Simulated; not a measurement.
Reactions of `CO[Si](F)(Cl)Cl`.

Isolated molecules relaxed with PBE0-D4/def2-TZVP; ΔE leaves out vibrations. CCSD(T)/CBS adds triple-zeta CCSD(T) − MP2 to the extrapolated MP2 energy (def2 sets, frozen cores). This one scheme is used for every species. Functionals use def2-TZVPP. Elements past krypton have def2 core potentials. For Ge, Se, Sn, W outer-core shells are correlated without core-valence functions, which leaves a few kJ/mol of doubt a bond. Scalar relativity is left out up to krypton. Each species was taken in one conformer, which may not be the lowest.

| reaction | PBE0-D4 (kJ/mol) | HF/CBS(def2) (kJ/mol) |
| --- | --- | --- |
| `CO[Si](F)(Cl)Cl` + `N[SiH2]F` → `F[SiH2]N[Si](F)(Cl)Cl` + CH₃OH | 39 | 50 |
| `CO[Si](F)(Cl)Cl` + H–F → `F[Si](F)(Cl)Cl` + CH₃OH | -27 | -38 |
| `CO[Si](F)(Cl)Cl` → `F[SiH](Cl)Cl` + `C=O` | 227 | 202 |
| `CO[Si](F)(Cl)Cl` + `C[O][W](=[NH])(=[NH])[OH]` → `C[O][W](=[NH])(=[NH])[O]C` + `O[Si](F)(Cl)Cl` | -3 | -1 |
| `CO[Si](F)(Cl)Cl` + `C[N](C)[Sn][F]` → `CO[Si](Cl)(Cl)N(C)C` + `[F][Sn][F]` | 13 | 18 |
| `CO[Si](F)(Cl)Cl` + H₂Se → `CO[Si](Cl)(Cl)[SeH]` + H–F | 76 | 122 |
| `CO[Si](F)(Cl)Cl` + HCl → `CO[Si](Cl)(Cl)Cl` + H–F | 42 | 71 |
| `CO[Si](F)(Cl)Cl` + H₂O → `CO[Si](O)(Cl)Cl` + H–F | 31 | 42 |
| `CO[Si](F)(Cl)Cl` + H₂ → `CO[SiH](Cl)Cl` + H–F | 115 | 124 |
| `CO[Si](F)(Cl)Cl` + `N=[C](O)[GeH3]` → `F[Si](Cl)(Cl)[GeH3]` + `COC(=N)O` | 74 | 102 |

Problem. Give the CCSD(T)/CBS values in the same order. (An estimate is asked.)

Solution. Computed: 42, -25, 221, -3, 19, 81, 47, 33, 120, 99 kJ/mol.

Largest T1 diagnostic: 0.020, for `C[O][W](=[NH])(=[NH])[OH]`.

Wall times of runs on species here (2 to 17 atoms): PBE0-D4/def2-TZVPP single point (25 runs), 0.05 to 13 s each on 2 to 4 threads, plus one NVIDIA H100 GPU for 4 of the runs; PBE0-D4/def2-TZVP vibrational analysis (21 runs), 0.15 s to 3.6 min each on 2 to 4 threads, plus one NVIDIA H100 GPU for 3 of the runs. They ran on various AMD EPYC and Arm Neoverse processors (where recorded). Some hosts and some GPUs were shared with other jobs. The program was a development build.
